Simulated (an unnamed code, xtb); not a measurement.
One start relaxed at several levels (xtb for GFN2-xTB, else the unnamed code in def2-TZVP; the unnamed code runs restricted): Ge2O4, start arrangement: octahedron, atoms in the order O-Ge-O-O-Ge-O.

```xyz
6

O      0.3822     0.8102     0.8528
Ge    -0.0650     0.9062    -0.8318
O     -1.1697     0.2122     0.3226
O      0.0650    -0.9062     0.8318
Ge     1.1697    -0.2122    -0.3226
O     -0.3822    -0.8102    -0.8528
```
Charge 0, spin multiplicity 1.

Bonds are judged by distance (1.2 times the sum of covalent radii, 1.32 for bridging hydrogen, 1.5 where pieces are held stiffly; atoms across a flat four-ring of two O, N, S or halogen bridges, and doubly bridged s-block atoms, are not joined).

```tsv
level	first stationary point	lowering from it (kcal/mol)	final structure	point group	Ge–Ge bonds (Å)	Ge–O bonds (Å)	O–O bonds (Å)	lowest mode (cm⁻¹)	rough cost (core-s, shared machine)
GFN2-xTB	minimum	0.0	three-dimensional, 8 bonds (2 Ge with 4 neighbours, 4 O with 2 neighbours)	C2v	2.493	1.830 to 2.010	1.328	39	-
B3LYP (VWN5)-D3(BJ)	minimum	0.0	three-dimensional, 8 bonds (2 Ge with 4 neighbours, 4 O with 2 neighbours)	C2v	2.457	1.838 to 1.964	1.400	155	800
```

The multiplicity was held at 1; other spin states were not compared, and one may lie lower.
GFN2-xTB: Another start of this set ends 30.8 kcal/mol lower at this level ([O]1[O][Ge]2<-[O]3[O]2->[Ge]13; C2v).
B3LYP (VWN5)-D3(BJ): Another start of this set ends 1.71 kcal/mol lower at this level (three-dimensional, 6 bonds (2 Ge with 2 neighbours, 4 O with 2 neighbours); Cs).
